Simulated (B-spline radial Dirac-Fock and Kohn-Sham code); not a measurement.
# Th²⁺: scattering cross sections and density moments

System: Th²⁺, [Rn] 5f1 6d1.

The computed values come from a radial B-spline solver: relativistic Hartree-Fock (Dirac-Fock) wave functions, averaged over the configuration.

* Sum of ⟨r⟩: 49.32 bohr
* Sum of ⟨r²⟩: 63.39 bohr²
* Sum of ⟨1/r⟩: 755.68 per bohr
* Langevin diamagnetic susceptibility: -50.2 × 10⁻⁶ cm³/mol
* Lamb shielding (α²/3)Σ⟨1/r⟩: 13410 ppm

Coherent scattering is the Thomson cross section weighted by f₀², without anomalous dispersion; incoherent scattering is Klein-Nishina weighted by S. The Lamb formula is the non-relativistic shielding expression. Electron correlation is left out.

| hν (keV) | coherent (b) | incoherent (b) | incoherent per electron (b) |
| --- | --- | --- | --- |
| 5 | 3327 | 8.849 | 0.101 |
| 8.0478 | 2467 | 13.42 | 0.152 |
| 10 | 2073 | 15.88 | 0.180 |
| 17.4793 | 1183 | 22.84 | 0.260 |
| 20 | 1007 | 24.49 | 0.278 |
| 200 | 27.98 | 32.81 | 0.373 |
| 500 | 5.181 | 24.72 | 0.281 |
| 1000 | 1.366 | 18.37 | 0.209 |

Incoherent scattering overtakes coherent scattering between 20 and 200 keV.
